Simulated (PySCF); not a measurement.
Finite-field polarisability of S⁺ (sulfur, charge +1)

[Ne] 3s2 3p3, high-spin 4S determinant. Calculation: PySCF 2.14, in def2-QZVPPD; the non-relativistic Hamiltonian (point nucleus). Frozen: [Ne]. Energy changes in a uniform field (μhartree):

| axis | F (au) | HF | MP2 | CCSD | CCSD(T) |
| --- | --- | --- | --- | --- | --- |
| x | 0.0043 | -100.833 | -97.772 | -97.663 | -97.585 |
| x | 0.0086 | -403.402 | -391.165 | -390.725 | -390.410 |

(1) Derive α along x at CCSD(T) from the two fields.

(2) And the mean polarisability at each level?

Results:

(1) With ΔE = −αF²/2 − γF⁴/24, α = −(16 ΔE(F) − ΔE(2F))/(6F²) = 10.55 bohr³.

(2) HF 10.91, MP2 10.58, CCSD 10.56, CCSD(T) 10.55 bohr³.
